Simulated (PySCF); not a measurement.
## How methods differ on the excitation energy of At+

At+ [Xe] 4f14 5d10 6s2 6p4 (3P) → At+ [Xe] 4f14 5d10 6s1 6p5 (3P), as a difference of total energies. All numbers are calculated (PySCF 2.14, the spin-free X2C one-electron Hamiltonian (Gaussian nucleus), in aug-cc-pwCVTZ-DK3 (11s10p8d5f1g, 125 functions)). The calculations carry no spin-orbit coupling.

```tsv
method	excitation energy (eV)
UHF	14.242
r2SCANh	13.604
MN15	13.753
```

Spin-orbit coupling is strong in these open shells (close to jj coupling). The scalar numbers leave it out and a first-order estimate fails, so it can dominate the gap to the real levels.
